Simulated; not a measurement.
Results of a calculation; reference values are marked as such.
Np9+, configuration [Hg] 5f1 6p3 (the NIST ground configuration).

Code: a radial shooting solver on a logarithmic mesh with Libxc functionals. Model: Dirac Kohn-Sham, PBE, spin-unpolarised, spherical densities, point nucleus; open shells are shared between the two j in proportion to 2j + 1.

Energy parts (Ry):
total: -57721.0224
kinetic: 71291.5809
electron-nucleus: -148723.5691
Hartree: 20678.3215
exchange-correlation: -967.3557

Orbitals (lengths in bohr, moments of r in powers of bohr; r(max) is where P^2 peaks):
| orbital | occ. | eigenvalue (Ry) | r(max) | small-component weight |
|---|---|---|---|---|
| 1s1/2 | 2 | -8751.366 | 0.007950 | 1.31e-01 |
| 2s1/2 | 2 | -1648.826 | 0.04771 | 3.09e-02 |
| 2p1/2 | 2 | -1590.278 | 0.03396 | 3.10e-02 |
| 2p3/2 | 4 | -1293.191 | 0.04304 | 2.61e-02 |
| 3s1/2 | 2 | -424.8691 | 0.1348 | 1.06e-02 |
| 3p1/2 | 2 | -398.3658 | 0.1247 | 1.06e-02 |
| 3p3/2 | 4 | -329.7085 | 0.1427 | 9.13e-03 |
| 3d3/2 | 4 | -288.1302 | 0.1097 | 9.02e-03 |
| 3d5/2 | 6 | -274.2957 | 0.1144 | 8.66e-03 |
| 4s1/2 | 2 | -116.0587 | 0.2998 | 3.87e-03 |
| 4p1/2 | 2 | -104.0995 | 0.2957 | 3.77e-03 |
| 4p3/2 | 4 | -86.08656 | 0.3304 | 3.21e-03 |
| 4d3/2 | 4 | -67.15968 | 0.3180 | 3.00e-03 |
| 4d5/2 | 6 | -63.85883 | 0.3279 | 2.87e-03 |
| 4f5/2 | 6 | -38.98490 | 0.2782 | 2.53e-03 |
| 4f7/2 | 8 | -38.11536 | 0.2825 | 2.47e-03 |
| 5s1/2 | 2 | -33.16610 | 0.6206 | 1.27e-03 |
| 5p1/2 | 2 | -28.47178 | 0.6377 | 1.17e-03 |
| 5p3/2 | 4 | -24.08926 | 0.7086 | 9.86e-04 |
| 5d3/2 | 4 | -17.17359 | 0.7607 | 8.04e-04 |
| 5d5/2 | 6 | -16.50057 | 0.7831 | 7.65e-04 |
| 6s1/2 | 2 | -11.93282 | 1.264 | 3.85e-04 |
| 6p1/2 | 1 | -10.33615 | 1.348 | 3.39e-04 |
| 6p3/2 | 2 | -9.28758 | 1.487 | 2.91e-04 |
| 5f5/2 | 0.428571 | -8.93367 | 0.9435 | 4.61e-04 |
| 5f7/2 | 0.571429 | -8.82623 | 0.9569 | 4.50e-04 |

The highest occupied level is 5f7/2 at -120.09 eV. For comparison, the ionisation energy in NIST's Atomic Spectra Database is 136 eV (theoretical). In exact Kohn-Sham theory the highest level is minus the ionisation energy; the functional's error, spin-orbit coupling or QED terms that a run lacks, the filling of open shells and the uncertainty of a tabulated value can all part the two. The density falls to 0.001 e/bohr^3 at r = 2.85 bohr. Summed over all electrons, <r^2> = 30.28 bohr^2, which gives a Langevin (diamagnetic) susceptibility term of -24 x 10^-6 cm^3/mol.

Beside tabulated values, note that spin-unpolarised runs miss the spin-polarisation part of the exchange energy of open shells.

Cost: the calculation behind this took 0.22 s of wall time on one thread (processor not recorded).
